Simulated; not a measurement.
Species: Pa V. Configuration: [Rn] 5f1. Method: scalar-relativistic Kohn-Sham, r2SCAN, spin-polarised, spherical densities, finite nucleus; open shells are filled with parallel spins first (spin-orbit coupling, left out, can overturn this in heavy ions); meta-GGA in the generalised Kohn-Sham scheme; Fermi nuclear charge, rms radius 5.6995 fm; computed with a radial shooting solver on a logarithmic mesh with Libxc functionals.

Radial electron density D(r) = 4 pi r^2 rho(r):

r (bohr),D(r) (e/bohr),spin D(r)
0.00136,30.91,-0.00000624
0.001843,44.57,-0.00000897
0.002498,62.22,-0.0000126
0.003385,83.18,-0.0000173
0.004551,104.4,-0.0000234
0.006168,122.5,-0.0000333
0.00836,130.9,-0.0000527
0.01133,126.8,-0.0000959
0.01535,117.0,-0.000189
0.02064,118.5,-0.000361
0.02798,143.8,-0.000656
0.03792,174.4,-0.00112
0.05139,170.5,-0.00167
0.06909,143.4,-0.000488
0.09364,153.0,0.0118
0.1269,169.8,0.0560
0.172,123.6,0.137
0.2331,106.6,0.191
0.3134,121.4,0.125
0.4247,74.77,0.000207
0.5756,41.14,0.110
0.7801,33.11,0.553
1.049,18.23,0.848
1.421,10.37,0.695
1.926,5.601,0.313
2.611,1.403,0.0710
3.538,0.1167,0.00825
4.757,0.002832,0.000436

D(r) has 4 maxima, at r = 0.00877, 0.0431, 0.120, 0.299 bohr, and minima at 0.0176, 0.0761, 0.212 bohr, inside which lie 1.84, 10.87, 30.02 electrons.

The calculation behind this took 0.31 s (wall time) on one thread (processor not recorded).
